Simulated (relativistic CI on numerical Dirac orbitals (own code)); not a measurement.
## Cm¹⁷⁺: computed level list

Method of calculation: Dirac-Coulomb-Breit CI, orbitals from a KLI potential per configuration, model QED (radiative potential, 1s self-energy scaled to tabulated hydrogen-like ionisation energies), unscaled Slater integrals (own radial code, finite nucleus).

Configurations in the expansion (outside the closed core [Xe] 4f14): 5d10 6s, 5d10 6p, 5d10 5f, 5d10 6d, 5d9 6s 5f, 5d10 6f, 5d9 6s2, 5d10 6g, 5d10 7s, 5d10 5g, 5d9 6s 5g. Double excitations out of closed p, d and f shells are left out; levels of such configurations are missing from the list, as are those of other unlisted configurations, and high levels can miss mixing partners.

The lowest level is 5d10 6s 2S_1/2, with 100 % of that term; Hund's rules for 5d10 6s give 2S with J = 1/2, in agreement.

| No. | Configuration | Term | J | E (cm⁻¹) | % | Landé g | Lifetime (s) |
| --- | --- | --- | --- | --- | --- | --- | --- |
| 1 | 5d10 6s | 2S | 1/2 | 0 | 100 | 2.001 |  |
| 2 | 5d10 5f | 2F° | 5/2 | 207486 | 100 | 0.855 | 8.45e+01 |
| 3 | 5d10 5f | 2F° | 7/2 | 224084 | 100 | 1.142 | 1.89e-02 |
| 4 | 5d10 6p | 2P° | 1/2 | 225112 | 99 | 0.665 | 1.28e-10 |
| 5 | 5d10 6p | 2P° | 3/2 | 416450 | 99 | 1.333 | 2.10e-11 |
| 6 | 5d10 6d | 2D | 3/2 | 764940 | 100 | 0.799 | 4.66e-12 |
| 7 | 5d10 6d | 2D | 5/2 | 796567 | 97 | 1.200 | 7.47e-12 |
| 8 | 5d9 6s2 | 2D | 5/2 | 832817 | 97 | 1.199 | 1.84e-10 |
| 9 | 5d9 6s2 | 2D | 3/2 | 930275 | 100 | 0.797 | 1.46e-09 |
| 10 | 5d9 6s 5f | 4P° | 1/2 | 973614 | 94 | 2.523 | 5.74e-09 |
| 11 | 5d9 6s 5f | 4P° | 3/2 | 984166 | 80 | 1.620 | 9.99e-10 |
| 12 | 5d9 6s 5f | 2P° | 1/2 | 997598 | 79 | 0.562 | 2.59e-09 |
| 13 | 5d9 6s 5f | 4P° | 5/2 | 1002672 | 49 | 1.446 | 3.37e-06 |
| 14 | 5d9 6s 5f | 4H° | 11/2 | 1006961 | 66 | 1.124 | 5.01e-06 |
| 15 | 5d9 6s 5f | 4H° | 9/2 | 1010384 | 47 | 0.954 | 4.34e-07 |
| 16 | 5d9 6s 5f | 4H° | 13/2 | 1011787 | 100 | 1.230 | 4.36e-01 |
| 17 | 5d9 6s 5f | 2P° | 3/2 | 1014497 | 31 | 0.972 | 1.59e-09 |
| 18 | 5d9 6s 5f | 4F° | 7/2 | 1017711 | 53 | 1.237 | 1.90e-05 |
| 19 | 5d9 6s 5f | 4F° | 5/2 | 1021028 | 44 | 1.137 | 6.41e-07 |
| 20 | 5d9 6s 5f | 4F° | 9/2 | 1025008 | 38 | 1.189 | 1.05e-06 |
| 21 | 5d9 6s 5f | 2D° | 3/2 | 1026321 | 50 | 0.869 | 1.23e-08 |
| 22 | 5d9 6s 5f | 2G° | 7/2 | 1028798 | 42 | 0.921 | 3.48e-07 |
| 23 | 5d9 6s 5f | 2H° | 11/2 | 1029674 | 91 | 1.093 | 3.63e-07 |
| 24 | 5d9 6s 5f | 2F° | 5/2 | 1032652 | 45 | 0.986 | 2.86e-07 |
| 25 | 5d9 6s 5f | 4F° | 9/2 | 1037240 | 42 | 1.186 | 8.11e-07 |
| 26 | 5d9 6s 5f | 4G° | 11/2 | 1042719 | 80 | 1.236 | 1.53e-06 |
| 27 | 5d9 6s 5f | 2F° | 7/2 | 1046431 | 48 | 1.121 | 2.59e-07 |
| 28 | 5d9 6s 5f | 2F° | 7/2 | 1053918 | 57 | 1.160 | 2.11e-07 |
| 29 | 5d9 6s 5f | 2G° | 9/2 | 1056307 | 65 | 1.074 | 3.81e-07 |
| 30 | 5d9 6s 5f | 2F° | 5/2 | 1057054 | 39 | 0.988 | 1.02e-07 |

Energies count from the lowest computed level; ° marks odd parity; lifetimes are radiative, by E1, M1, E2, M2, E3 decay to levels of this space only.

The mean weight of the leading LS term, summed over parents, in these 30 levels is 71 %, and that of the leading jj configuration (from the same eigenvectors) 90 %, so jj coupling describes them better and the LS labels are nominal.

At this charge transitions that keep the count of f electrons are usually good to a few per cent. Levels that differ in their count of f electrons can be misplaced by several ten thousand cm⁻¹, since the correlation energy of f electrons is missing or only estimated; rates across such gaps can be off by orders of magnitude.

LS names give the leading component of a level, which can be under half, so a name can repeat, a term be missing and a line seem to break the LS rules.

Time and hardware: the run behind this took 0.88 s of wall time on one thread of Arm Neoverse V2. The host was shared with other jobs, which can slow a run.
